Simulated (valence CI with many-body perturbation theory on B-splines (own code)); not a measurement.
# Energy levels of Lv CIII

Calculated by relativistic CI+MBPT: four valence electrons over a frozen Dirac-Fock core [Ne], radial functions for each j: 11 s, 11 p, 10 d, 8 f, 5 g, 2 h, with the one-electron correlation potential Σ1, the two-electron term Σ2, the three-electron term Σ3, Breit, model QED; selected CI, second order for the rest, scaled by the run's own slope (own B-spline code, finite nucleus).

No measured spectrum was set against this ion. As an estimate, large intervals hold to a few tenths of a per cent, small ones and those within an open d or f shell to about a per cent. Among the levels kept, up to 1100 cm⁻¹ of a level comes from second order outside the variational space, and about a tenth of that is noise between levels of different J, which matters for small intervals. The start configuration was taken from a lighter ion of the sequence.

Levels 181 to 197 of 197, with energies above the lowest level, (3s^2 3p1/2^2) J=0. "Leading %" is the weight of the configuration and term that name the level; weights of strongly mixed levels are sums over their largest components and can fall short. In the jj column 3d3/2^4 stands for four electrons in 3d with j = 3/2. Lifetimes count E1, E2, E3, M1 and M2 decay at the calculated energies, and are blank where another channel may lead or the interval is too uncertain; long ones can be off by a factor of two.

| No. | Configuration | Term | J | E (eV) | Leading % | g | Lifetime | Leading jj |
| --- | --- | --- | --- | --- | --- | --- | --- | --- |
| 181 | 3s 3p2 3d | 3P | 1 | 12444 | 45 | 1.460 | 6.57 fs | 3s 3p3/2^2 3d5/2 (100 %) |
| 182 | 3s 3p2 3d | 3D | 3 | 12447 | 40 | 1.225 | 8.12 fs | 3s 3p3/2^2 3d5/2 (100 %) |
| 183 | 3s 3p2 4f | 3F° | 2 | 12473 | 47 | 0.649 | 562 as | 3s 3p1/2^2 4f5/2 (100 %) |
| 184 | 3s 3p2 3d | 3P | 2 | 12474 | 36 | 1.318 | 9.90 fs | 3s 3p3/2^2 3d5/2 (99 %) |
| 185 | 3s 3p2 3d | 3D | 3 | 12475 | 73 | 1.273 | 3.85 fs | 3s 3p3/2^2 3d5/2 (100 %) |
| 186 | 3s 3p2 4f | 3F° | 3 | 12477 | 30 | 1.030 | 561 as | 3s 3p1/2^2 4f5/2 (100 %) |
| 187 | 3s 3p2 3d | 3F | 4 | 12484 | 59 | 1.154 | 2.27 fs | 3s 3p3/2^2 3d5/2 (100 %) |
| 188 | 3p2 3d2 | 5G | 2 | 12496 | 24 | 0.785 | 4.08 fs | 3p1/2 3p3/2 3d3/2^2 (96 %) |
| 189 | 3s 3p2 3d | 3D | 3 | 12497 | 50 | 1.242 | 2.67 fs | 3s 3p3/2^2 3d5/2 (100 %) |
| 190 | 3s 3p2 3d | 1D | 2 | 12504 | 44 | 1.052 | 4.21 fs | 3s 3p3/2^2 3d5/2 (99 %) |
| 191 | 3p2 3d2 | 5F | 1 | 12505 | 50 | 0.317 | 3.81 fs | 3p1/2 3p3/2 3d3/2^2 (99 %) |
| 192 | 3p2 3d2 | 3G | 3 | 12512 | 34 | 0.895 | 3.62 fs | 3p1/2 3p3/2 3d3/2^2 (100 %) |
| 193 | 3p2 3d2 | 3H | 4 | 12515 | 38 | 0.947 | 3.77 fs | 3p1/2 3p3/2 3d3/2^2 (100 %) |
| 194 | 3s 3p2 3d | 1P | 1 | 12523 | 35 | 1.013 | 2.54 fs | 3s 3p3/2^2 3d5/2 (99 %) |
| 195 | 3s 3p2 3d | 1D | 2 | 12543 | 32 | 1.105 | 2.31 fs | 3s 3p3/2^2 3d5/2 (99 %) |
| 196 | 3p2 3d2 | 3D | 2 | 12573 | 10 | 1.055 | 3.13 fs | 3p1/2 3p3/2 3d3/2^2 (81 %) |
| 197 | 3p2 3d2 | 3D | 1 | 12574 | 17 | 1.054 | 2.28 fs | 3p1/2 3p3/2 3d3/2^2 (84 %) |

The calculation behind this took 2.2 min on one thread of Arm Neoverse V1. The host was shared with other jobs, which can slow a run.
